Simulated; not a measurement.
Reactions of AlClH₆Si₂ (`[AlH2][SiH]([SiH3])Cl`).

Gas-phase electronic energies from the program, PBE0-D4/def2-TZVP geometries. CCSD(T)/CBS adds triple-zeta CCSD(T) − MP2 to the extrapolated MP2 energy (def2 sets, frozen cores). This one scheme is used for every species. Double bonds are as drawn, so ΔE can hold a change between cis and trans. Elements past krypton have def2 core potentials. For Ge, Sn outer-core shells are correlated without core-valence functions, which leaves a few kJ/mol of doubt a bond. Scalar relativity is left out up to krypton. One conformer a species, not always the lowest.

Q: Order these by ΔE at CCSD(T)/CBS, lowest first. (Best estimate.)
A. `[AlH2][SiH]([SiH3])Cl` → `[AlH2][SiH2]Cl` + `[SiH2]`
B. `[AlH2][SiH]([SiH3])Cl` + `[OH][SnH2][OH]` → `[OH][SnH2][O][SiH3]` + `[AlH2][SiH2]Cl`
C. `[AlH2][SiH]([SiH3])Cl` + `C#C` → `C#C[SiH]([SiH3])Cl` + `[AlH3]`
D. `[AlH2][SiH]([SiH3])Cl` + `CNC` → `CN(C)[SiH]([SiH3])Cl` + `[AlH3]`
E. `[AlH2][SiH]([SiH3])Cl` + H₂O → `O[SiH]([SiH3])Cl` + `[AlH3]`
F. `[AlH2][SiH]([SiH3])Cl` + `C[CH2][GeH3]` → `[AlH2][CH2][CH2][GeH3]` + `[SiH3][SiH2]Cl`
G. `[AlH2][SiH]([SiH3])Cl` + SiH₄ → `[AlH2][SiH]([SiH3])[SiH3]` + HCl
H. `[AlH2][SiH]([SiH3])Cl` + `O/C=N/[SiH3]` → `[AlH2][O]/C=N\[SiH3]` + `[SiH3][SiH2]Cl`

A: H (-26.8 kcal/mol), B (-22.9 kcal/mol), E (-20.2 kcal/mol), D (-13.5 kcal/mol), C (-6.5 kcal/mol), F (+5.4 kcal/mol), G (+16.2 kcal/mol), A (+58.5 kcal/mol).

Largest T1 diagnostic: 0.015, for `[AlH2][O]/C=N\[SiH3]`.

Wall-clock times of runs on species here (2 to 16 atoms): PBE0-D4/def2-TZVP relaxation (20 runs), 0.65 s to 3.1 min each; PBE0-D4/def2-TZVP vibrational analysis (16 runs), 0.8 s to 9.1 min each. They ran on 2 to 8 threads of various Arm Neoverse processors (where recorded). Some hosts were shared, and the program was a development build.
